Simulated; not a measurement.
Two isomers of CH4FO2Si: A = `[CH2][Si](O)(O)F`•, B = `CO[Si](O)F`•.

Gas-phase electronic energies from the program, PBE0-D4/def2-TZVP geometries. CBS: MP2 limit from def2 TZ/QZ plus the TZ coupled-cluster correction, frozen cores. Functionals use def2-TZVPP. B3LYP here is the variant with VWN-RPA as its local correlation; programs differ in this. No spin–orbit coupling; open shells (•) take unrestricted orbitals. One conformer a species, not always the lowest.

A:

```xyz
9

C     1.214   -0.827   -0.392
Si   -0.299    0.000    0.199
O    -1.525   -0.351   -0.805
O    -0.216    1.630    0.284
F    -0.580   -0.539    1.676
H     1.860   -1.401    0.264
H     1.537   -0.769   -1.425
H    -2.283    0.237   -0.800
H     0.290    2.021    0.998
```

B:

```xyz
9

C     0.215    0.314   -1.468
O     0.281    0.418   -0.060
Si   -0.162   -0.738    1.004
O    -0.025   -0.130    2.511
F    -1.705   -1.102    0.825
H     0.646    1.222   -1.891
H     0.784   -0.547   -1.834
H    -0.821    0.224   -1.806
H     0.786    0.339    2.720
```

Problem. Which isomer does CCSD(T)/CBS put lower? Give the gap. (Best estimate.)

Solution. Computed: A, by 21.3 kcal/mol.

Problem. Give E(B) − E(A) in kcal/mol with ωB97M-V, MP2/def2-TZVPP, B2PLYP, BLYP-D4, LDA (SPW92), B3LYP-D4, B3LYP. (An estimate is asked.)

Solution. Computed: ωB97M-V 21.5, MP2/def2-TZVPP 19.6, B2PLYP 19.3, BLYP-D4 16.1, LDA (SPW92) 12.8, B3LYP-D4 18.6, B3LYP 18.2. None reverses the order clearly.

Problem. Does the order hold for the free energy at 298.15 K (harmonic terms from PBE0-D4)? (An estimate is asked.)

Solution. Computed: Yes: G(B) − G(A) = +23.1 kcal/mol, for one conformer each.

Largest T1 diagnostic: 0.014.

At CCSD(T), def2-SVP lies −3.9 kcal/mol from the extrapolated value and def2-TZVPP −0.3 kcal/mol. In def2-TZVPP, CCSD(T) changes the Hartree–Fock value by −4.4 kcal/mol (the triples alone add −1.1 kcal/mol) and MP2 changes it by −5.7 kcal/mol.

Wall-clock times of runs on species here (9 atoms): BLYP-D4/def2-TZVPP single point (2 runs), 2.2 to 2.3 s each; B3LYP-D4/def2-TZVPP single point (2 runs), 3.7 to 4.1 s each; B97M-V/def2-TZVPP single point (2 runs), 8 to 9.5 s each; CCSD(T)/def2-SVP single point (2 runs), 10 to 11 s each; PBE0-D4/def2-TZVP relaxation (2 runs), 44 to 59 s each; CCSD(T)/def2-TZVPP single point (2 runs), 9.5 to 14 min each. They ran on 4 threads of Arm Neoverse V2 (where recorded). Some hosts were shared with other jobs. The program was a development build.
